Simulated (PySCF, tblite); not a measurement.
Compound: C₄H₅GaO₂S.
SMILES: `O=CC1=CC=[O+][GaH2-][S]1`

Jobs on this species (13 atoms, 92 electrons) with PySCF (density fitting) and tblite. Hardware of each: Arm Neoverse N1, one thread (shared host). The host was shared with other jobs, so the times are rough.

| level and settings | work | basis functions | SCF cycles | wall time |
| --- | --- | --- | --- | --- |
| PBE0/def2-SVPD | 8 singlets by full TDDFT, 3 Tamm–Dancoff triplets, polarisability, density and orbital grids written | 231 | ? | ? |
| GFN2-xTB | L-BFGS relaxation | – | – | – |
| GFN2-xTB | Hessian by finite differences | – | – | – |
| PBE0/pcSseg-1 | shieldings, ring-centre shieldings, charges and field gradients | 192 | 13 | 59 s |

Question: Fill in the missing figures.

Answer: 
- PBE0/def2-SVPD; 8 singlets by full TDDFT, 3 Tamm–Dancoff triplets, polarisability, density and orbital grids written: 97 s, 13 SCF cycles
